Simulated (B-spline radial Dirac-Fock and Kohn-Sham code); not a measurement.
# Bk⁴⁺: photoemission with 626 eV photons

System: Bk⁴⁺, configuration [Rn] 5f7.

Level of theory: a relativistic central-field model (Hartree-Slater potential of the initial state, Latter tail, multipole expansion of the photon field, Dirac-Fock thresholds); a B-spline atomic structure program. The asymmetry parameter β is from the dipole term alone. Kinetic energies are from the vacuum level. Open shells are spread statistically over j, without multiplet splitting.

The last column is dσ/dΩ = σ/(4π) · [1 + β P₂(cos θ)] at θ = 90° from the polarisation vector of linearly polarised light.

```
  subshell  electrons  binding (eV)  kinetic (eV)  σ (kb)      β  dσ/dΩ (kb/sr)
N6 (4f5/2)          6         567.6         58.40    1120   1.01           44.1
N7 (4f7/2)          8         552.7         73.29    1840   0.77           89.7
   O1 (5s)          2         459.5         166.5    31.5   0.79           1.52
O2 (5p1/2)          2         382.2         243.8    23.1  -0.05           1.89
O3 (5p3/2)          4         304.3         321.7     118   0.28           8.06
O4 (5d3/2)          4         188.0         438.0    89.5  -0.14           7.61
O5 (5d5/2)          6         176.2         449.8     152   0.41           9.61
O6 (5f5/2)          3         53.80         572.2    90.6   0.57           5.16
O7 (5f7/2)          4         52.16         573.8     119   0.63           6.51
   P1 (6s)          2         107.1         518.9    9.13   1.17          0.301
P2 (6p1/2)          2         80.93         545.1    5.56   0.29          0.377
P3 (6p3/2)          4         66.31         559.7    23.6   0.65           1.27
```

Branching ratios of the spin-orbit partners (statistical value in brackets): 4f 1.65 (1.33), 5p 5.10 (2.00), 5d 1.69 (1.50), 5f 1.32 (1.33), 6p 4.25 (2.00).

Run: 14 s of CPU time on 1 thread of Intel(R) Xeon(R) Platinum 8259CL CPU @ 2.50GHz (shared host), peak memory 0.48 GiB.

Values without a named source are computed, but for edge energies of neutral atoms, which are taken from tables.
